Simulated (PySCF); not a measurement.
C₂H₂Cl, doublet, geometry from GFN2-xTB.

PySCF was given this input:
```python
from pyscf import gto, scf, dft
import numpy

mol = gto.M(
    atom='''
C    -0.158121    0.849492    0.000224
C     0.972593    1.428190    0.015354
Cl   -0.339905   -0.957409   -0.006518
H    -1.134124    1.300848   -0.010446
H     2.025674    1.309009    0.027792
''',
    basis='aug-cc-pvtz',
    charge=0,
    spin=1,
    verbose=4,
)
print('smallest overlap eigenvalue', numpy.linalg.eigvalsh(mol.intor('int1e_ovlp'))[0])

mf = dft.UKS(mol)
mf.xc = 'm062x'
mf = mf.density_fit(auxbasis='def2-universal-jkfit')
mf.kernel()
mf.analyze()
```

Question: What does this run give for the <S^2>, total energy, nuclear repulsion energy, number of basis functions, dipole moment?

Answer: 
```json
{
 "<S^2>": "0.767",
 "total_energy": "-537.4977 Eh",
 "nuclear_repulsion_energy": "80.0882 Eh",
 "number_of_basis_functions": "188",
 "dipole_moment": "1.41 D"
}
```

These values belong to the state on which the SCF converged, which isn't shown to be the lowest.
